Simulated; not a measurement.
C8H10N2Ni⁺, that is Ni(dadMe)(CCH)2 with one electron fewer. The state is a doublet with charge 1. Geometry PBE0-D4/def2-SVP.

```xyz
21

Ni    0.506    0.433   -0.642
N    -1.235    0.566    0.357
C    -2.548    0.573   -0.234
C    -1.068    0.578    1.622
C     0.326    0.552    2.113
N     1.251    0.504    1.236
C     2.644    0.468    1.600
H    -2.638    1.449   -0.895
H    -3.353    0.592    0.517
H    -2.652   -0.320   -0.870
H    -1.905    0.597    2.335
H     0.530    0.567    3.193
H     2.799    0.514    2.689
H     3.092   -0.455    1.200
H     3.162    1.312    1.118
C     0.562   -0.760   -2.188
C     1.558    0.021   -2.182
H     2.469    0.417   -2.624
C    -0.368   -1.722   -2.520
C    -1.205   -2.564   -2.783
H    -1.928   -3.320   -3.043
```

Estimate the α-spin orbital energies around the gap (eV) with PBE-D4/def2-TZVP, PBE0-D4/def2-TZVP.


| orbital | PBE-D4/def2-TZVP | PBE0-D4/def2-TZVP |
| --- | --- | --- |
| HOMO−5 | -10.91 | -12.58 |
| HOMO−4 | -10.37 | -12.25 |
| HOMO−3 | -9.95 | -12.12 |
| HOMO−2 | -9.87 | -11.79 |
| HOMO−1 | -9.70 | -11.23 |
| HOMO | -9.45 | -10.86 |
| LUMO | -7.75 | -6.89 |
| LUMO+1 | -6.16 | -5.28 |
| LUMO+2 | -5.74 | -4.71 |
| LUMO+3 | -4.39 | -3.18 |
| LUMO+4 | -3.74 | -2.98 |
| LUMO+5 | -2.95 | -2.03 |
| β HOMO | -9.23 | -10.90 |
| β LUMO | -8.33 | -7.00 |

Wall-clock times with 21 atoms in the input: PBE-D4/def2-TZVP single point, 6 s; PBE0-D4/def2-TZVP single point, 76 s. They ran on 4 threads of AMD EPYC 9R45. Launch command: `dft run in.yaml --threads 4 --pin off --events-out ev --progress --plain --max-ram 9574MiB`. The times give a sense of scale, and aren't a controlled comparison. The hosts were shared, and the program was a development build.
